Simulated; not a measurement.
Consider the formal exchange of groups at a B–C bond: `B/C=C(/C)F` + `FC([SiH3])Br` → `BC(F)[SiH3]` + `C/C(F)=C/Br`.

Isolated molecules relaxed with PBE0-D4/def2-TZVP; ΔE leaves out vibrations. CCSD(T)/CBS adds triple-zeta CCSD(T) − MP2 to the extrapolated MP2 energy (def2 sets, frozen cores). Double bonds are as drawn, so ΔE can hold a change between cis and trans. For Br outer-core shells are correlated without core-valence functions, which leaves a few kJ/mol of doubt a bond. Scalar relativity is left out up to krypton.

| species | CCSD(T)/def2-TZVPP energy (Eh) |
| --- | --- |
| `B/C=C(/C)F` | -242.19991 |
| `FC([SiH3])Br` | -3001.91916 |
| `BC(F)[SiH3]` | -455.17601 |
| `C/C(F)=C/Br` | -2788.93139 |

Task: Work out ΔE.

Result: ΔE = (-455.17601) + (-2788.93139) − (-242.19991) − (-3001.91916) = 0.01167 Eh = +7.3 kcal/mol. CCSD(T)/CBS gives +7.7 kcal/mol.

Largest T1 diagnostic among the species: 0.013.

In def2-TZVPP, CCSD(T) changes the Hartree–Fock value by −2.8 kcal/mol (the triples alone add +0.0 kcal/mol) and MP2 changes it by −2.5 kcal/mol.

Wall times of runs on species here (8 to 11 atoms): PBE0-D4/def2-TZVPP single point (4 runs), 2.6 to 3.5 s each; PBE0-D4/def2-TZVP vibrational analysis (2 runs), 2.2 to 3.1 min each. They ran on 2 to 4 threads of Arm Neoverse N1 or Arm Neoverse V1. The hosts were shared, and the program was a development build.
